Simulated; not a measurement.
Species: No4+. Configuration: [Xe] 4f14 5d10 5f12 6s1 6p6 6f1 (not the ground configuration).

Calculated with a radial shooting solver on a logarithmic mesh with Libxc functionals: Dirac Kohn-Sham, PBE, spin-unpolarised, spherical densities, point nucleus; open shells fill j = l - 1/2 first.

Energy parts (hartree):
part                       energy
total                 -36805.1739
kinetic                48527.6934
electron-nucleus      -98055.7563
Hartree                13304.7516
exchange-correlation    -581.8626

Orbitals (lengths in bohr, moments of r in powers of bohr; r(max) is where P^2 peaks):
orbital  occ.  eigenvalue (hartree)   <1/r>    r(max)      <r>
1s1/2       2             -5514.582   151.4  0.006594  0.01157
2s1/2       2             -1074.410   39.23   0.04101  0.04770
2p1/2       2             -1038.536   38.99   0.02829  0.03802
2p3/2       4             -799.6707   25.71   0.03864  0.04974
3s1/2       2             -281.2349   14.02    0.1167   0.1251
3p1/2       2             -265.1045   13.87    0.1073   0.1168
3p3/2       4             -208.5811   10.34    0.1276   0.1377
3d3/2       4             -184.4730   10.24   0.09731   0.1180
3d5/2       6             -173.8175   9.621    0.1025   0.1240
4s1/2       2             -77.25269   5.998    0.2587   0.2695
4p1/2       2             -69.80542   5.870    0.2539   0.2665
4p3/2       4             -54.32309   4.663    0.2920   0.3060
4d3/2       4             -42.94833   4.491    0.2784   0.2991
4d5/2       6             -40.24052   4.271    0.2888   0.3103
4f5/2       6             -25.25242   4.038    0.2400   0.2921
4f7/2       8             -24.49130   3.956    0.2445   0.2974
5s1/2       2             -19.51554   2.730    0.5241   0.5451
5p1/2       2             -16.42030   2.611    0.5342   0.5607
5p3/2       4             -12.33673   2.146    0.6092   0.6427
5d3/2       4              -7.89648   1.931    0.6416   0.6977
5d5/2       6              -7.29494   1.842    0.6646   0.7248
6s1/2       1              -4.35428   1.164     1.083    1.169
6p1/2       2              -3.37875   1.052     1.161    1.275
6p3/2       4              -2.64908  0.8662     1.355    1.494
5f5/2       6              -2.34352   1.384    0.7673   0.9472
5f7/2       6              -2.24597   1.348    0.7827   0.9709
6f5/2       1              -0.68549  0.3468     3.170    3.551
6f7/2       0              -0.68010  0.3436     3.217    3.591

The highest occupied level is 6f5/2 at -18.653 eV. Summed over all electrons, <r^2> = 54.95 bohr^2, which gives a Langevin (diamagnetic) susceptibility term of -43.5 x 10^-6 cm^3/mol.

Timing: the run behind this took 0.27 s on one thread (processor not recorded).
